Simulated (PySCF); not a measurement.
Isomers of C4H10Si, mass 86.055 u with the commonest isotopes. Level of theory: PBE0-D3(BJ)/def2-SVP geometry optimisation, gas phase in PySCF. One conformer each, none proved a minimum here; rigid rotors.

Question: Order these by rotational constant B, smallest first.
A. `[CH2:1]1[CH2:2][CH2:3][SiH2:4][CH2:5]1` with C5–C1–C2–C3 -50°, C1–C2–C3–Si4 37°, C2–C3–Si4–C5 -13°, C3–Si4–C5–C1 -13°
B. `[CH2:1]=[CH:2][CH2:3][CH2:4][SiH3:5]` with C1–C2–C3–C4 118°, C2–C3–C4–Si5 180°
C. SiHMe2(vinyl) (`[H][Si](C)(C)C=C`)
D. `[CH2:1]=[C:2]([CH3:3])[SiH2:4][CH3:5]` with C1–C2–Si4–C5 -123°

Answer: B (1381 MHz), D (2527 MHz), C (2585 MHz), A (4116 MHz).

Question: Order these by dipole moment, largest first.
A. `[H][Si](C)(C)C=C` (SiHMe2(vinyl))
B. `[CH2:1]1[CH2:2][CH2:3][SiH2:4][CH2:5]1` with C5–C1–C2–C3 -50°, C1–C2–C3–Si4 37°, C2–C3–Si4–C5 -13°, C3–Si4–C5–C1 -13°
C. `[CH2:1]=[C:2]([CH3:3])[SiH2:4][CH3:5]` with C1–C2–Si4–C5 -123°

Answer: C (0.88 D), B (0.70 D), A (0.55 D).

Question: Order these by rotational constant A, smallest first.
A. `[CH2:1]1[CH2:2][CH2:3][SiH2:4][CH2:5]1` with C5–C1–C2–C3 -50°, C1–C2–C3–Si4 37°, C2–C3–Si4–C5 -13°, C3–Si4–C5–C1 -13°
B. SiHMe2(vinyl) (`C=C[SiH](C)C`)
C. `[CH2:1]=[C:2]([CH3:3])[SiH2:4][CH3:5]` with C1–C2–Si4–C5 -123°
D. `[CH2:1]=[CH:2][CH2:3][CH2:4][SiH3:5]` with C1–C2–C3–C4 118°, C2–C3–C4–Si5 180°

Answer: B (5221 MHz), A (5469 MHz), C (5813 MHz), D (15635 MHz).

| SMILES | point group | Ia (u·Å²) | Ib (u·Å²) | Ic (u·Å²) | κ | μa (D) | μb (D) | μc (D) |
| --- | --- | --- | --- | --- | --- | --- | --- | --- |
| [H][Si](C)(C)C=C | – | 96.80 | 195.53 | 256.45 | -0.62 | 0.18 | 0.00 | 0.52 |
| C1CC[SiH2]C1 | C2 | 92.41 | 122.78 | 190.77 | 0.04 | 0.70 | 0.00 | 0.00 |
| C=CCC[SiH3] | C1 | 32.32 | 366.02 | 370.49 | -1.00 | 0.43 | 0.35 | 0.01 |
| C=C(C)[SiH2]C | C1 | 86.94 | 200.00 | 245.55 | -0.75 | 0.04 | 0.75 | 0.45 |

Run times: 4 timed runs behind this (PBE0-D3(BJ)/def2-SVP geometry optimisation; inputs of 15 atoms) took 26 to 73 s of wall time each, on one thread of Arm Neoverse V2 (where recorded). Some hosts were shared, so the times are rough.
